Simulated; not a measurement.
Gas-phase electronic energies from the program, PBE0-D4/def2-TZVP geometries. CBS: MP2 limit from def2 TZ/QZ plus the TZ coupled-cluster correction, frozen cores. This one scheme is used for every species. Functionals use def2-TZVPP. B3LYP here is the variant with VWN-RPA as its local correlation; programs differ in this. One conformer a species, not always the lowest.

`C=CCN[SiH3]` + `OB(O)O` → `C=CCOB(O)O` + `N[SiH3]`  (substitution at a C–N bond)

| level | ΔE (kcal/mol) | difference from CCSD(T)/CBS |
| --- | --- | --- |
| PBE-D4 | 4.4 | 0.5 |
| r2SCAN-D4 | 3.6 | -0.3 |
| PBE0-D4 | 4.5 | 0.6 |
| B3LYP-D4 | 3.6 | -0.3 |
| ωB97X-V | 3.3 | -0.6 |
| ωB97M-V | 3.5 | -0.4 |
| B2PLYP | 3.3 | -0.6 |
| PBE | 3.9 | 0.0 |
| r2SCAN | 3.4 | -0.5 |
| PBE0 | 4.0 | 0.1 |
| B3LYP | 2.7 | -1.2 |
| HF/def2-TZVPP | 2.1 | -1.8 |
| MP2/def2-TZVPP | 4.8 | 0.9 |
| SCS-MP2/def2-TZVPP | 4.0 | 0.1 |
| CCSD/def2-TZVPP | 3.7 | -0.2 |
| CCSD(T)/def2-TZVPP | 3.8 | -0.1 |
| HF/def2-QZVPP | 2.1 | -1.8 |
| MP2/def2-QZVPP | 4.8 | 0.9 |
| SCS-MP2/def2-QZVPP | 4.1 | 0.2 |
| HF/CBS(def2) | 2.1 | -1.8 |
| MP2/CBS(def2) | 4.9 | 1.0 |
| CCSD/CBS(def2) | 3.8 | -0.1 |
| CCSD(T)/CBS | 3.9 | 0 |

Largest T1 diagnostic among the species: 0.012.

The D4 term adds +0.9 kcal/mol with B3LYP and +0.5 kcal/mol with PBE0; it sums over pairs of atoms, weighted by their polarisabilities, and B3LYP, whose exchange is more repulsive, gets the larger term. In def2-TZVPP, CCSD(T) changes the Hartree–Fock value by +1.7 kcal/mol (the triples alone add +0.2 kcal/mol) and MP2 changes it by +2.7 kcal/mol.

CCSD(T)/CBS has its own doubt, a few kJ/mol and more with outer-core shells, so smaller differences from it don't rank the levels.

Wall times of runs on species here (7 to 14 atoms): PBE0-D4/def2-TZVPP single point (4 runs), 0.6 to 4.2 s each on 2 to 4 threads, plus one NVIDIA H100 GPU for one of the runs; PBE0-D4/def2-TZVP vibrational analysis (2 runs), 15 s to 4.2 min each on 4 threads. They ran on AMD EPYC 7R13 or Arm Neoverse V2 (where recorded). Some hosts and some GPUs were shared, so the times are rough. The program was a development build.
